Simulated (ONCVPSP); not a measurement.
**How hard is this B (Z = 5) ONCV potential?**

```json
{"Element": "boron", "Generator": "ONCVPSP 4.0.1", "Type": "optimised norm-conserving Vanderbilt (ONCV)", "Functional": "PBE", "Relativity": "non-relativistic", "Frozen core": "[He]", "Valence charge": "3", "Reference configuration": "2s2 2p1", "Partial waves": "2s: rc 1.10 bohr, ncon 5, nbas 10, qcut 5.3 1/bohr, 2 projectors, debl 1.6 Ha; 2p: rc 1.90 bohr, ncon 4, nbas 8, qcut 5 1/bohr, 2 projectors, debl 1.2 Ha; d scattering state at 0.25 Ha: rc 1.80 bohr, ncon 4, nbas 8, qcut 5.4 1/bohr, 2 projectors, debl 1.7 Ha", "Local potential": "polynomial inside 0.70 bohr (lpopt 5, dvloc0 0 Ha)", "Core correction": "Teter function, fcfact 5.5, rcfact 1.4"}
```

**Question.** For each optimised wave give the share of its norm inside rc, the residual kinetic energy above qcut (Ha) and the cutoffs (Ha) for errors of 10, 1, 0.1 and 0.01 mHa per electron.

**Answer.**

| wave | norm inside rc | residual KE | 10 mHa | 1 mHa | 0.1 mHa | 0.01 mHa |
| --- | --- | --- | --- | --- | --- | --- |
| 2s | 0.138 | 5.4e-04 | 6.8 | 12.0 | 150.0 | 242.4 |
| s projector 2 | 0.122 | 9.5e-03 | 12.3 | 149.2 | 295.1 | 327.3 |
| 2p | 0.447 | 2.1e-04 | 7.1 | 10.4 | 18.5 | 53.3 |
| p projector 2 | 0.287 | 2.8e-03 | 10.5 | 14.4 | 40.3 | 69.5 |
| d projector 1 | 0.021 | 1.2e-06 | 1.4 | 3.6 | 7.3 | 11.1 |
| d projector 2 | 0.264 | 2.2e-04 | 7.1 | 12.2 | 15.7 | 30.2 |

The occupied waves need 12 Ha and 150 Ha for 1 and 0.1 mHa. The cutoffs count occupied waves only; projector 2 of the s channel, the hardest unoccupied one, needs 149 Ha at the loose tolerance.

Timing: the ONCVPSP run behind this needed 4.7 s of wall time on one thread (processor not recorded).
